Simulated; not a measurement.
```yaml
crystal:
  periodic: [false, false, false]
  atoms:
    - {symbol: Ge, position_ang: [2.086472, 0.965087, 1.965321]}
    - {symbol: Ge, position_ang: [0.560037, -2.297969, 0.077263]}
    - {symbol: Ge, position_ang: [-0.701562, -0.188038, 0.455648]}
    - {symbol: Te, position_ang: [1.257363, 1.304769, -0.757151]}
    - {symbol: Te, position_ang: [-3.073728, 0.383331, -0.506329]}
    - {symbol: Te, position_ang: [-0.102596, -4.417657, -0.805870]}
    - {symbol: Te, position_ang: [2.893422, -1.387049, 0.667223]}
    - {symbol: Te, position_ang: [-2.037896, 1.700597, -2.698962]}
    - {symbol: Te, position_ang: [-0.407628, 0.448349, 2.922157]}
    - {symbol: Te, position_ang: [-0.473883, 3.488580, -1.319290]}
basis:
  gaussian: {orbitals: def2-SVP}
total_charge: 1
magnetization: {spin_polarized: true, initial_magnetization: 1}
hamiltonian: {xc: pbe0, dispersion: d4}
scf: {omitted_lower_state_checks: [starts]}
output: {orbitals: {seedname: orbitals}}
```

```sh
$ dft run in.yaml --threads 4 --pin off --events-out ev --progress --plain --max-ram 6963MiB
```

Task: Does this run fit into the memory that it is given?

Result: No. It has 278 basis functions, and the program plans for 8 GiB where 7 GiB are given.

The PBE0-D4/def2-SVP single point behind this (10 atoms in its input) lasted 4.6 s of wall time on 4 threads of Arm Neoverse V2. The host was shared, and the program was a development build.
